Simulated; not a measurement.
Au(CO)(SeMe) (C2H3AuOSe), relaxed as a singlet with RKS PBE-D4/def2-SVP, starting from the GFN2-xTB geometry. Force threshold 0.02 eV/Å.

In the def2 sets Au takes a core potential; there is no spin–orbit coupling.

Start:

```xyz
8

Au    0.053   -1.474    0.337
C    -0.398   -2.629    1.744
O    -0.610   -3.356    2.588
Se    0.677   -0.135   -1.447
C     0.138    1.659   -0.874
H    -0.930    1.663   -0.671
H     0.368    2.338   -1.692
H     0.701    1.934    0.014
```

| step | energy (eV) | largest force component (eV/Å) | SCF passes |
| --- | --- | --- | --- |
| 1 | -73189.8879 | 2.372 | 20 |
| 2 | -73190.0291 | 0.575 | 22 |
| 3 | -73190.0380 | 0.209 | 21 |
| 4 | -73190.0403 | 0.058 | 23 |
| 5 | -73190.0408 | 0.038 | 22 |
| 6 | -73190.0417 | 0.047 | 20 |
| 7 | -73190.0423 | 0.012 | 20 |

Force components are those of the run's own axes.

End:

```xyz
8

Au    0.0937   -1.5173    0.2983
C    -0.3774   -2.6781    1.7742
O    -0.6646   -3.3451    2.6678
Se    0.6987   -0.1138   -1.5564
C     0.1341    1.6605   -0.8730
H    -0.9525    1.6802   -0.6745
H     0.3719    2.3839   -1.6755
H     0.6961    1.9297    0.0391
```

By distances, no bond broke or formed. The bond that changes most is Au1–Se4, from 2.32 to 2.40 Å (atoms count from 1).

No frequencies were taken in this run, so the end may be a saddle point.

It took 15 s on 2 threads of Arm Neoverse V1 on a shared host.
